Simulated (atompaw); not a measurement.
# LDA (PW92) PAW (atompaw) dataset for Se, scalar-relativistic all-electron reference.

atompaw 4.2.0.5 input, output lines left out:

```
Se 34
LDA-PW scalarrelativistic loggrid 1500 logderivrange -4 5 226
4 4 3 0 0 0
4 1 3
0 0 0
c
c
c
v
c
c
v
c
2
1.50 1.20 1.40 1.15
y
-1.65
n
y
-0.55
n
y
0.2
y
1.05
n
custom rrkj gramschmidtortho besselshape
3 0 ultrasoft
1.45
1.45
1.30
1.50
1.50
1.50
```

All-electron outer shells of the reference configuration (LDA (PW92), scalar-relativistic, ld1.x):

| shell | level (eV) | outermost node (bohr) | outermost maximum (bohr) |
| --- | --- | --- | --- |
| 4s | -27.08 | 0.70 | 1.49 |
| 4p | -15.58 | 0.74 | 1.75 |

Results:

| Quantity | Value |
| --- | --- |
| Cutoffs needed | 18 Ry and 40 Ry (the cutoffs (Ry, on a coarse ladder) from which the occupation-weighted sum of valence levels, in a spherical-Bessel basis at the reference potential, stays within 10 and 1 mRy of its value at 400 Ry) |
| Ghost test | ghost state, extra bound levels that the all-electron valence spectrum of the same l lacks: d at -48.8 eV; a true bound ghost makes a file unfit for plane-wave use (spherical-Bessel basis up to 400 Ry, 20 bohr box) |
| Lowest eigenvalue of the overlap operator | 0.00 (p channel) |
| Overlap eigenvalues printed by atompaw (projector basis) | 0.021, 1.47, 1.92, 3.14, 5.15, 72.3 |
| Share of each valence orbital outside the PAW sphere | 4s 62 %, 4p 78 % |

Generation and tests took about 3.3 s on one core of a shared server CPU.
